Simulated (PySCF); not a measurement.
**Electric field gradients of InMe2(nacnacH) (SMILES [CH3][In]1([CH3])[NH]C=CC=[NH]->1)**

Geometry (Å), atoms numbered from 1 in this order:
```xyz
19

In    0.811    0.017    0.595
C     0.412    0.012    2.726
H    -0.670    0.110    2.896
H     0.923    0.846    3.231
H     0.755   -0.926    3.188
C     2.693    0.037   -0.479
H     2.497   -0.043   -1.558
H     3.338   -0.802   -0.175
H     3.243    0.972   -0.292
N    -0.533    1.494   -0.365
C    -1.573    1.225   -1.124
C    -2.064   -0.034   -1.490
C    -1.540   -1.276   -1.107
N    -0.493   -1.508   -0.347
H    -0.382    2.490   -0.245
H    -2.135    2.082   -1.527
H    -2.945   -0.050   -2.132
H    -2.082   -2.152   -1.498
H    -0.317   -2.499   -0.212
```

Method: field gradients with picture change at PBE0/pcSseg-1 (x2c-TZVPall-2c with s functions decontracted on In), two-component X2C with spin–orbit coupling (screened-nuclear two-electron part), gas phase, finite nuclei, PBE0-D3(BJ)/def2-SVP geometry; PySCF integrals, density fitting.

Quadrupole moments (barn): 115In 0.77, 14N 0.02044.

(1) Give Vzz, the asymmetry η and eQq/h.

(2) What do the heavy atoms' gradients become without picture change?

## Answers

(1) 
```
nucleus    atoms  Vzz (au)     η  eQq/h (MHz)
  115In      In1    -3.571  0.80       -646.1
    14N  N10/N14     0.464  0.10         2.23
```

(2) 
| atoms | with picture change | without |
| --- | --- | --- |
| In1 | -3.571 | -3.947 |

Vzz in au. Without picture change the untransformed operator acts on decoupled orbitals, whose amplitude near the nucleus is too large.

The PySCF run behind this (19 atoms in its input) took 6.6 min of wall time on one thread of Arm Neoverse V1, with a peak memory of 1.9 GiB. The host was shared with other jobs, which can slow a run.
